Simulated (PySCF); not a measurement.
## Calculated NMR data

PySCF calculation with shieldings: GIAO PBE0/pcSseg-1 and GFN2-xTB geometry; averaged over atoms made equivalent by symmetry, fast rotation or ring inversion, no solvent model, non-relativistic Hamiltonian, one computed conformer.

δ = σ(ref) − σ, references computed at the same level: 1H, 13C against TMS. Where no couplings were computed, multiplicities follow the n + 1 count of equivalent neighbours, and m marks all less simple cases (inequivalent or close neighbours, rings, F or P nearby). Acid and N–H amide carbonyl carbons lie up to 10 ppm further downfield in solution (hydrogen bonding). Shifts are as computed. Against solution values, carbons near 30 ppm lie about +3 ppm off and those near 130 ppm about +5 ppm (rms about the fit 2.1 ppm; single classes can miss by 10 ppm). Of 1328 compounds with measured shifts, 309 miss one by over three times the rms of a fit or turn the order of signals round; such compounds aren't used in these exercises. Signals without a measured value on file couldn't be tested in this way; 1H shifts scatter by 0.2 ppm about their fit, and single ones miss by 0.5 ppm. Groups on amide-type nitrogens are kept apart (slow C–N rotation). OH and NH positions are gas-phase values without hydrogen bonding to other molecules.

Compound 1 (C6H7NO2). 1H NMR (600 MHz, computed): δ 7.62 (m, 1H), 6.20 (d, 1H), 4.89 (br, 1H), 4.74 (br, 1H), 3.47 (m, 1H), 3.43 (m, 1H), 2.20 (m, 1H). 13C{1H} NMR (computed): δ 210.2 (C), 169.8 (C), 168.3 (CH), 142.6 (CH), 51.5 (CH), 37.5 (CH2). Structure: `NC(=O)[C@@H]1C=CC(=O)C1`.

Compound 2 (C6H7NO2). 1H NMR (600 MHz, computed): δ 10.03 (d, 1H), 8.33 (d, 1H), 6.64 (d, 1H), 5.01 (m, 1H), 4.06 (br, 1H), 1.91 (m, 1H), 1.19 (m, 1H). 13C{1H} NMR (computed): δ 195.2, 161.0, 160.3, 131.8, 26.5, 13.5. Structure: SMILES O=C/C=C1/C[C@H]1NC=O.

Compound 3 (C6H7NO2). 1H NMR (600 MHz, computed): δ 9.71 (d, 1H), 5.28 (br, 1H), 4.70 (br, 1H), 2.92 (m, 1H), 2.59 (m, 1H), 2.52 (m, 1H), 2.16 (m, 1H). 13C{1H} NMR (computed): δ 203.0, 168.9, 57.3, 32.9, 26.1, 22.0. Structure: `O=C(N)[C@@]12C[C@@H]1[C@@H]2C=O`.

Compound 4 (C6H7NO2). 1H NMR (600 MHz, computed): δ 7.73 (d, 1H), 7.11 (s, 1H), 6.39 (d, 1H), 4.41 (br s, 1H), 2.77 (s, 3H). 13C{1H} NMR (computed): δ 174.2, 159.1, 145.1, 132.1, 118.2, 30.0. Structure: SMILES CNc1coccc1=O.

Run times: 4 timed runs behind this (PBE0/pcSseg-1 NMR shielding; inputs of 16 atoms) took 18 to 34 s of wall time each, on one thread of various AMD EPYC and Arm Neoverse processors. The hosts were shared with other jobs.
